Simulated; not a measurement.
Computed with an electronic-structure code on PBE0-D4/def2-TZVP structures; ΔE is electronic, products minus reactants. CBS: MP2 limit from def2 TZ/QZ plus the TZ coupled-cluster correction, frozen cores. This one scheme is used for every species. DFT in def2-TZVPP. B3LYP here is the variant with VWN-RPA as its local correlation; programs differ in this. For Se outer-core shells are correlated without core-valence functions, which leaves a few kJ/mol of doubt a bond. Scalar relativity is left out up to krypton. Each species was taken in one conformer, which may not be the lowest.

Reaction (formal exchange of groups at the Se–Si bond): `C[SiH](F)[SeH]` + `F[SiH2]F` → `F[SiH](F)[SeH]` + `C[SiH2]F`

```tsv
level	ΔE (kJ/mol)	difference from CCSD(T)/CBS
B3LYP-D4	7.3	-1.4
BHLYP-D4	7.8	-0.9
ωB97X-V	6.8	-1.9
B2PLYP	7.5	-1.2
PBE-QIDH	8.2	-0.5
PBE0	6.1	-2.6
LC-ωPBE	5.9	-2.8
SCS-MP2/def2-TZVPP	9.8	1.1
CCSD(T)/def2-TZVPP	8.9	0.2
CCSD/CBS(def2)	8.3	-0.4
CCSD(T)/CBS	8.7	0
```

Q: What do rigid-rotor, harmonic-oscillator terms from PBE0-D4/def2-TZVP frequencies (298.15 K, 1 bar) make of the CCSD(T)/CBS value? (Estimate.)

A: the program gave: ΔZPE = -1.1 kJ/mol, ΔH = +7.8 kJ/mol, ΔS = 9 J/(mol·K), ΔG = +5.2 kJ/mol.

Largest T1 diagnostic among the species: 0.012.

Leaving LDA and LC-ωPBE aside and taking each functional with its dispersion term where it has one, the values, not all of them listed here, spread over 3.5 kJ/mol, from B97M-V to PBE-QIDH.

CCSD(T)/CBS has its own doubt, a few kJ/mol and more with outer-core shells, so smaller differences from it don't rank the levels.

Wall-clock times of runs on species here (5 to 9 atoms): LC-wPBE/def2-TZVPP single point, 0.55 s on 4 threads; B3LYP-D4/def2-TZVPP single point (4 runs), 0.75 to 4.6 s each on 2 to 4 threads; B97M-V/def2-TZVPP single point (4 runs), 1.9 to 10 s each on 2 to 4 threads; PBE0-D4/def2-TZVP vibrational analysis (4 runs), 4.1 s to 1.9 min each on 2 to 4 threads. They ran on AMD EPYC 7R13 or Arm Neoverse V2 (where recorded). Some hosts were shared, so the times are rough. The program was a development build.
